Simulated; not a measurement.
Neutral livermorium, 116 electrons, occupied as [Rn] 5f14 6d10 7s1.5 7p4.5 (fractional occupations, a model configuration). All-electron calculation, Dirac Kohn-Sham, PBE, spin-unpolarised, spherical densities, finite nucleus; open shells are shared between the two j in proportion to 2j + 1; Fermi nuclear charge, rms radius 6.12 fm (estimated from 0.836 A^(1/3) + 0.57 fm). Program: a radial shooting solver on a logarithmic mesh with Libxc functionals.

Normalised radial functions P(r) = r R(r) (large component), r in bohr:

r	7p1/2
0.001338	0.0269
0.002163	0.0375
0.003496	0.0526
0.005695	0.0729
0.009203	0.0944
0.01487	0.1023
0.02423	0.0623
0.03916	-0.0486
0.06328	-0.1384
0.1031	0.0091
0.1666	0.1856
0.2692	-0.1381
0.4386	-0.1174
0.7088	0.3853
1.145	-0.1551
1.866	-0.7599
3.016	-0.5049
4.873	-0.1260
7.939	-0.0092

7p1/2: eigenvalue -11.023 eV, 5 radial nodes at r = 0.0327, 0.101, 0.231, 0.482, 1.05 bohr, <r> = 2.32 bohr, 90 % of the charge inside 3.41 bohr.

Cost: the run behind this needed 0.29 s of wall time on one thread (processor not recorded).
